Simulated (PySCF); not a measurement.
Compound: C2H11GeNSi.
Atom-mapped SMILES: `[CH3:1][CH2:2][NH:3][SiH2:4][GeH3:5]`

Lines to be assigned: C 1s: 290.57 (area 1), 291.58 (area 1) eV; N 1s: 404.28 eV; Si 1s: 1846.38 eV; Si 2p3/2: 106.55 eV.

Method used: PySCF, delta-SCF UKS SCAN, pcX-2 on the ionised atom, pcseg-1 elsewhere, spin-free X2C. The structure is a single PBE0-D3(BJ)/def2-SVP conformer in the gas phase; no vibrational or solvent corrections.

Question: Assign the C 1s lines to atoms.

Answer: 290.57 eV: C1 (methyl carbon); 291.58 eV: C2 (sp3 carbon bound to nitrogen). Lowest listed C 1s: C1, bonded to C and 3 H. Highest, 1.01 eV above it: C2, bonded to N, C and 2 H. Summing the Pauling electronegativity differences to the bonded atoms, each weighted by its formal bond order, gives -1.05 for the lowest site and -0.21 for the highest.

Bonded neighbours of each site: C1: C and 3 H; C2: N, C and 2 H; N3: C, H and Si; Si4: N, 2 H and Ge.

Question: Which photon wavelength matches the N 1s of N3 threshold?

Answer: λ = hc/E = 12398.42 eV Å / 404.28 eV = 30.668 Å.

The 2p values aren't plain energy differences: one relaxed spin-free 2p hole is combined with a matrix within the shell (ground-state 2p orbital-energy differences and spin–orbit coupling). 2p3/2, the mean of its two sublevels, lies a third of the splitting below the shell's mean and 2p1/2 two thirds above it; the statistical areas are 2:1. 2p1/2 minus 2p3/2 (ligand field included): Si 0.62 eV. No level of germanium is listed.

The values belong to the conformer `[CH3:1][CH2:2][NH:3][SiH2:4][GeH3:5]`: C1–C2–N3–Si4 82°, C2–N3–Si4–Ge5 49°.

Time and hardware: the PySCF run behind this (16 atoms in its input) needed 44 s (wall time) on one thread of Arm Neoverse V2, with a peak memory of 0.73 GiB. The host was shared with other jobs, which can slow a run.
